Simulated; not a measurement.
A set of 12 reactions (group exchange), with CCSD(T)/CBS values in kJ/mol:

```
                                                                                     reaction      ΔE
           `C[SiH](O)[AlH][OH]` + `C[CH2][Sn][CH3]` → `C[CH2][Sn][CH2]C` + `[OH][AlH][SiH2]O`    57.1
                               `C=C[N](C)[GeH3]` + `CC1CCCC1` → `CCC1CCCC1` + `C=C[NH][GeH3]`   -21.0
                              `N=[CH][GaH][CH2]N` + `C[SiH3]` → `N=CC[SiH3]` + `N[CH2][GaH2]`     2.1
                          `C#CC[SiH2][GaH2]` + `C/N=C/OC` → `CO/C=[N]/[GaH2]` + `C#CC[SiH2]C`   -77.4
                               `C=C(S)CC` + `[MgH][O][SiH3]` → `C[CH2][Mg][O][SiH3]` + `C=CS`     4.1
                            `C[Si](N)([SiH3])Cl` + `[AlH3]` → `C[Si]([AlH2])([SiH3])Cl` + NH₃    56.8
                                              `BOC(F)Br` + `C[SiH3]` → `C[SiH2]C(F)Br` + `BO`   -47.4
                                                    `BrBB1C=C1` + `FBr` → `BrB1C=C1` + `FBBr`  -443.5
`[NH2][Ga]([NH2])[O][SiH3]` + `N[CH2][SnH3]` → `N[CH]([SiH3])[SnH3]` + `[NH2][Ga]([NH2])[OH]`   110.9
                           `C[N](C)[Sn][NH2]` + `CC(C)C=O` → `C[CH](C)[Sn][NH2]` + `CN(C)C=O`     9.3
  `O[SiH]([SiH3])[SiH2]S` + `O[SiH2][AlH][Cl]` → `O[SiH]([SiH3])[AlH][Cl]` + `O[SiH2][SiH2]S`    -1.4
                                                  `CC(C)=CO` + SiH₄ → `C/C([SiH3])=C\O` + CH₄   -44.8
```

Program: an electronic-structure code. Geometries: PBE0-D4/def2-TZVP. ΔE: electronic, gas phase. CCSD(T)/CBS adds triple-zeta CCSD(T) − MP2 to the extrapolated MP2 energy (def2 sets, frozen cores). This one scheme is used for every species. Double bonds are as drawn, so ΔE can hold a change between cis and trans. DFT in def2-TZVPP. B3LYP here is the variant with VWN-RPA as its local correlation; programs differ in this. Elements past krypton have def2 core potentials. For Br, Ga, Ge, Mg, Sn outer-core shells are correlated without core-valence functions, which leaves a few kJ/mol of doubt a bond. Scalar relativity is left out up to krypton. One conformer a species, not always the lowest.

(1) Give the mean, mean absolute and largest difference (level minus CCSD(T)/CBS, kJ/mol) for: r2SCAN-D4, PBE0-D4, B3LYP-D4, ωB97X-V, ωB97M-V, r2SCAN, PBE0, B3LYP, HF/def2-TZVPP, CCSD(T)/def2-TZVPP, HF/def2-QZVPP, HF/CBS(def2), MP2/CBS(def2), CCSD/CBS(def2). (Best estimate.)

The largest T1 diagnostic in the set is 0.016, for `C[N](C)[Sn][NH2]` (customary mark 0.02).

CCSD(T)/CBS is a level of theory with its own doubt, and the functionals carry their triple-zeta basis error, so these figures describe this set and don't rank the functionals.

## Answers

(1) Computed: 
| level | mean | mean absolute | largest |
| --- | --- | --- | --- |
| r2SCAN-D4 | 0.8 | 4.3 | -12.4 |
| PBE0-D4 | 0.4 | 6.8 | 16.7 |
| B3LYP-D4 | 2.3 | 4.4 | 19.1 |
| ωB97X-V | 2.9 | 4.8 | 12.4 |
| ωB97M-V | 2.0 | 3.7 | 8.8 |
| r2SCAN | 0.8 | 4.1 | -12.1 |
| PBE0 | 0.3 | 6.1 | -14.8 |
| B3LYP | 2.0 | 5.8 | 18.1 |
| HF/def2-TZVPP | 2.8 | 12.6 | 34.3 |
| CCSD(T)/def2-TZVPP | 1.2 | 2.4 | 6.5 |
| HF/def2-QZVPP | 3.3 | 12.8 | 35.7 |
| HF/CBS(def2) | 3.3 | 12.8 | 35.9 |
| MP2/CBS(def2) | -2.5 | 4.4 | -20.3 |
| CCSD/CBS(def2) | 0.1 | 1.9 | 4.9 |

Wall times of runs on species here (2 to 21 atoms): PBE0-D4/def2-TZVPP single point (47 runs), 0.25 to 8 s each on 2 to 4 threads, plus one NVIDIA H100 GPU for 3 of the runs; r2SCAN-D4/def2-TZVPP single point (47 runs), 0.6 to 11 s each on 2 to 4 threads, plus one NVIDIA H100 GPU for 3 of the runs; B97M-V/def2-TZVPP single point (44 runs), 1 to 21 s each on 2 to 4 threads, plus one NVIDIA H100 GPU for 3 of the runs; CCSD(T)/def2-QZVPP single point (8 runs), 3.2 s to 5.6 min each on 2 to 4 threads, plus one NVIDIA H100 GPU for 2 of the runs; PBE0-D4/def2-TZVP relaxation (47 runs), 0.85 s to 5.1 min each on 2 to 4 threads, plus one NVIDIA H100 GPU for 4 of the runs; PBE0-D4/def2-TZVP vibrational analysis (41 runs), 1.7 s to 5.3 min each on 2 to 4 threads. They ran on various AMD EPYC, Arm Neoverse and Intel Xeon processors (where recorded). Some hosts and some GPUs were shared, and the program was a development build.
